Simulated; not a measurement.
Ionisation ladder of palladium, from Pd22+ to Pd43+. Each ion is in the ground configuration listed by NIST, and IE = E(next ion) - E(this ion). Method: scalar-relativistic Kohn-Sham, BLYP, spin-polarised, spherical densities, finite nucleus; open shells are filled with parallel spins first (spin-orbit coupling, left out, can overturn this in heavy ions); Fermi nuclear charge, rms radius 4.5318 fm; computed with a radial shooting solver on a logarithmic mesh with Libxc functionals.

| species | configuration | IE, Delta-SCF (eV) | -e(HOMO) (eV) | HOMO | IE, NIST (eV) | kind | error (eV) |
|---|---|---|---|---|---|---|---|
| Pd22+ | [Ar] 3d6 | 1064.7 | 1032.3 | 3d down | 1065 | theory | -0.3 |
| Pd23+ | [Ar] 3d5 | 1150.2 | 1116.1 | 3d up | 1145 | theory | +5.2 |
| Pd24+ | [Ar] 3d4 | 1219.7 | 1185.0 | 3d up | 1218 | theory | +1.7 |
| Pd25+ | [Ar] 3d3 | 1290.5 | 1255.2 | 3d up | 1290 | theory | +0.5 |
| Pd26+ | [Ar] 3d2 | 1362.4 | 1326.6 | 3d up | 1366 | theory | -3.6 |
| Pd27+ | [Ar] 3d1 | 1435.4 | 1399.1 | 3d up | 1438 | theory | -2.6 |
| Pd28+ | [Ar] | 1658.0 | 1625.8 | 3p | 1644 | semi-emp. | +14.0 |
| Pd29+ | [Ne] 3s2 3p5 | 1723.5 | 1691.3 | 3p down | 1706 | semi-emp. | +17.3 |
| Pd30+ | [Ne] 3s2 3p4 | 1788.5 | 1756.6 | 3p down | 1781 | semi-emp. | +7.2 |
| Pd31+ | [Ne] 3s2 3p3 | 1874.9 | 1841.1 | 3p up | 1869 | semi-emp. | +5.9 |
| Pd32+ | [Ne] 3s2 3p2 | 1943.3 | 1909.6 | 3p up | 1962 | semi-emp. | -18.7 |
| Pd33+ | [Ne] 3s2 3p1 | 2010.8 | 1977.7 | 3p up | 2016 | semi-emp. | -5.2 |
| Pd34+ | [Ne] 3s2 | 2181.2 | 2151.8 | 3s | 2181 | semi-emp. | +0.2 |
| Pd35+ | [Ne] 3s1 | 2255.6 | 2225.2 | 3s up | 2248.9 | semi-emp. | +6.7 |
| Pd36+ | [Ne] | 5336.3 | 5243.6 | 2p | 5284 | semi-emp. | +52.3 |
| Pd37+ | [He] 2s2 2p5 | 5524.3 | 5431.9 | 2p down | 5475 | semi-emp. | +49.3 |
| Pd38+ | [He] 2s2 2p4 | 5709.9 | 5619.1 | 2p down | 5683 | semi-emp. | +26.9 |
| Pd39+ | [He] 2s2 2p3 | 5963.5 | 5865.9 | 2p up | 5880 | semi-emp. | +83.5 |
| Pd40+ | [He] 2s2 2p2 | 6160.7 | 6063.5 | 2p up | 6242 | semi-emp. | -81.3 |
| Pd41+ | [He] 2s2 2p1 | 6354.9 | 6259.8 | 2p up | 6469 | semi-emp. | -114.1 |
| Pd42+ | [He] 2s2 | 6764.2 | 6692.8 | 2s | 6759 | semi-emp. | +5.2 |
| Pd43+ | [He] 2s1 | 6954.6 | 6881.5 | 2s up | 6943.1 | theory | +11.5 |

Reference values: NIST Atomic Spectra Database (exp. = measured, semi-emp. = semi-empirical, theory = theoretical value adopted there). Errors are taken from the NIST values before rounding. The ionisation energy per charge of the ion left behind rises most, in proportion, at Pd36+ ([Ne]), from 62.656 to 144.23 eV. Against the entries that are not theoretical the mean signed error is +0.2 % and the largest -1.8 %. Open shells are spherical and high-spin; term and fine-structure splittings are not resolved.

Cost: 23 timed runs behind this took 0.04 to 0.15 s of wall time each (median 0.11 s), on one thread (processor not recorded).
